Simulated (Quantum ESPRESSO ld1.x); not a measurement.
Fm4+, configuration [Rn] 5f9 6d1 (not the ground configuration). All-electron calculation, scalar-relativistic Kohn-Sham, LDA (Slater exchange, Perdew-Zunger correlation), spin-polarised, spherical densities, point nucleus; open shells are filled with parallel spins first. Program: ld1.x of Quantum ESPRESSO 7.5.

Radial electron density D(r) = 4 pi r^2 rho(r):

| r (bohr) | D(r) (e/bohr) | spin D(r) |
|---|---|---|
| 0.0005843 | 18.49 | -0.0000480 |
| 0.0007982 | 27.09 | -0.0000695 |
| 0.001082 | 38.69 | -0.0000977 |
| 0.001478 | 54.58 | -0.000135 |
| 0.002003 | 74.14 | -0.000178 |
| 0.002736 | 97.54 | -0.000225 |
| 0.003708 | 120.9 | -0.000265 |
| 0.005066 | 140.4 | -0.000294 |
| 0.006866 | 148.9 | -0.000316 |
| 0.00938 | 143.7 | -0.000380 |
| 0.01271 | 131.8 | -0.000574 |
| 0.01723 | 131.4 | -0.000889 |
| 0.02354 | 158.7 | -0.000666 |
| 0.0319 | 194.9 | 0.00246 |
| 0.04358 | 195.2 | 0.0146 |
| 0.05906 | 164.0 | 0.0509 |
| 0.08069 | 173.1 | 0.172 |
| 0.1094 | 196.8 | 0.523 |
| 0.1494 | 148.6 | 1.24 |
| 0.2025 | 130.7 | 1.76 |
| 0.2766 | 143.8 | 0.951 |
| 0.3749 | 83.51 | -0.0148 |
| 0.5121 | 52.47 | 2.17 |
| 0.6941 | 46.26 | 5.59 |
| 0.9482 | 27.01 | 5.56 |
| 1.285 | 15.39 | 3.24 |
| 1.756 | 6.600 | 1.42 |
| 2.379 | 1.567 | 0.532 |
| 3.251 | 0.1822 | 0.116 |
| 4.405 | 0.01104 | 0.00991 |
| 6.018 | 0.0001899 | 0.000187 |

D(r) has 4 maxima, at r = 0.00715, 0.0374, 0.106, 0.255 bohr, and minima at 0.0150, 0.0661, 0.184 bohr, inside which lie 1.81, 10.72, 30.22 electrons.

Cost: the calculation behind this took 1.2 s (wall time) on one thread of Intel Xeon at 2.6 GHz. The host was shared, so the time is rough.
